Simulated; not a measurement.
Sb II, 50 electrons, occupied as [Kr] 4d10 5s2 5p1 6s1 (not the ground configuration). Calculated with a radial shooting solver on a logarithmic mesh with Libxc functionals: scalar-relativistic Kohn-Sham, BP86, spin-unpolarised, spherical densities, point nucleus.

Normalised radial functions P(r) = r R(r), r in bohr:

```
   r/bohr * 3d, o 4p (the largest magnitude, 1.8, reaches the edge; | marks zero, & curves that meet)
0.0009876                             &
 0.001349                             &
 0.001858                             &
 0.002538                             &
 0.003468                             &
 0.004775                             &
 0.006524                             &
 0.008913                             *o
  0.01218                             *o
  0.01677                             * o
  0.02291                             |* o
   0.0313                             |*  o
   0.0431                             | *   o
  0.05888                             |    * o
  0.08044                             |     o  *
   0.1108                             | o            *
   0.1513                         o   |                     *
   0.2067                    o        |                          *
   0.2824                    o        |                          *
    0.389                            o|                    *
   0.5314                             |           &
    0.726                             |   *              o
   0.9997                             |*             o
    1.366                             *       o
    1.866                             * o
     2.57                             &
     3.51                             &
    4.796                             &
    6.552                             &
    9.023                             &
    12.33                             &
    16.84                             &
```

3d: eigenvalue -528.93 eV, 0 radial nodes, <r> = 0.305 bohr, 90 % of the charge inside 0.481 bohr. 4p: eigenvalue -114.63 eV, 2 radial nodes at r = 0.126, 0.395 bohr, <r> = 0.852 bohr, 90 % of the charge inside 1.25 bohr.

The calculation behind this took 0.2 s (wall time) on one thread (processor not recorded).
